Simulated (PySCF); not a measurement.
Ionisation energy of Cm⁺ by level of theory

Cm⁺ [Rn] 5f7 7s2 (8S) → Cm²⁺ [Rn] 5f8 (7F), as a difference of total energies. All numbers are calculated (PySCF 2.14, the spin-free X2C one-electron Hamiltonian (Gaussian nucleus), in cc-pVTZ-X2C (11s10p8d6f3g1h, 161 functions)). Correlated levels: valence: [Xe] 4f14 5d10 frozen; valence and next inner shell: [Kr] 4d10 4f14 frozen. The calculations carry no spin-orbit coupling.

```csv
method,ionisation energy (eV)
UHF,13.501
LDA,12.300
PBE,11.937
PBE0,12.223
r2SCAN,11.573
MP2 (valence),12.718
SCS-MP2 (valence),12.358
MP2 (valence and next inner shell),12.821
SCS-MP2 (valence and next inner shell),12.668
```

Problem. How much does correlation contribute at MP2 (valence and next inner shell)?

Solution. 12.821 − (13.501) = -0.680 eV, measured against UHF.

A first-order spin-orbit estimate (lowest level to lowest level, LS coupling) adds -0.589 eV.

For comparison: 12.4 ± 0.4 eV (semi-empirical (NIST evaluation); NIST Atomic Spectra Database, ionization energies).
